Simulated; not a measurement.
**GeH6Si2+: structure from calculated spectroscopic constants**

These gas-phase data were calculated for one isomer of GeH6Si2+ at PBE0-D3(BJ)/def2-SVP (harmonic, unscaled wavenumbers; equilibrium rotational constants with average atomic masses):

| Item | Value |
| --- | --- |
| rotational constants | 12.86, 1.25, 1.157 GHz |
| all wavenumbers above 1500 cm⁻¹ | 2324, 2280, 2266, 2220, 2208, 2191 |

Candidates:

(1) the doublet with the links of `[SiH2+][SiH][GeH3]`
(2) the doublet with the links of `[SiH2+][GeH][SiH3]`
(3) the doublet with the links of `[SiH3][SiH+][GeH2]`

Problem. Assign the data to one candidate and say why.

Solution. Candidate (1). 3 modes lie between 1900 and 2250 cm⁻¹, one for each Ge–H bond, while (2) has 1, (3) has 2.

The same quantities for all candidates:

```
     rotational constants (GHz)         wavenumbers above 1500 cm⁻¹  E above the lowest, PBE0-D3(BJ)/def2-SVP (kcal/mol)
(1)          12.86, 1.25, 1.157  2324, 2280, 2266, 2220, 2208, 2191                                                  8.0
(2)         9.321, 1.813, 1.547  2324, 2297, 2285, 2279, 2256, 2185                                                  0.0
(3)         12.54, 1.265, 1.165  2289, 2279, 2271, 2252, 2241, 2204                                                  2.6
```

Harmonic stretches to hydrogen usually lie a few per cent above observed fundamentals. Each candidate is one conformer. Open shells are spin-unrestricted. Programs: an electronic-structure code.

Run times: 6 timed runs behind this (inputs of 9 atoms) took 59 s to 2 min of wall time each (median 1.7 min), on 2 threads of Arm Neoverse V2. Launch command: `dft run input.yaml --threads 2 --pin off --max-ram 4350MiB --events-out events.jsonl --progress --plain --runs-dir runs`. The hosts were shared with other jobs. The program was a development build.
